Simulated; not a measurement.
Reactions of `F[SiH](S)I`.

Program: an electronic-structure code. Geometries: PBE0-D4/def2-TZVP. ΔE: electronic, gas phase. CCSD(T)/CBS is the MP2 limit (def2-TZVPP, def2-QZVPP) plus CCSD(T) − MP2 in def2-TZVPP, frozen cores. This one scheme is used for every species, atoms too. Open shells (•) are unrestricted, without spin–orbit coupling. Spin–orbit coupling would lower the free atoms: a little for F, S, Si; strongly for I. Elements past krypton have def2 core potentials. Bonds to I are less sure, by a few kJ/mol each and by 10 to 20 or more in all where they break to atoms, as the def2 sets lack core-valence functions. Each species was taken in one conformer, which may not be the lowest. Close contacts that the SMILES don't draw, and that count in the energies: I···B 2.62 Å in `B[SiH](F)I`.

Question: Order these by ΔE at CCSD(T)/CBS, lowest first. (Estimate.)
A. `F[SiH](S)I` + H₂ → `F[SiH2]I` + H₂S
B. `F[SiH](S)I` → F• + 2 H• + I• + S• + Si•
C. `F[SiH](S)I` → `[SH]`• + `F[SiH]I`•
D. `F[SiH](S)I` + HCl → `F[SiH](Cl)I` + H₂S
E. `F[SiH](S)I` + BH₃ → `B[SiH](F)I` + H₂S
F. `F[SiH](S)I` → `FI` + `[SiH]S`
G. `F[SiH](S)I` + NH₃ → `N[SiH](F)S` + HI
H. `F[SiH](S)I` + H₂O → `O[SiH](F)I` + H₂S

Answer: H (-0.51 eV), D (-0.37 eV), G (+0.15 eV), A (+0.47 eV), E (+0.70 eV), C (+4.10 eV), F (+5.66 eV), B (+19.79 eV).

Largest T1 diagnostic: 0.016, for `[SiH]S`.

Wall times of runs on species here (2 to 8 atoms): PBE0-D4/def2-TZVPP single point (17 runs), 0.05 to 4.6 s each; MP2/def2-QZVPP single point (6 runs), 5.5 to 20 s each. They ran on 2 threads of various AMD EPYC and Arm Neoverse processors (where recorded). Some hosts were shared, and the program was a development build.
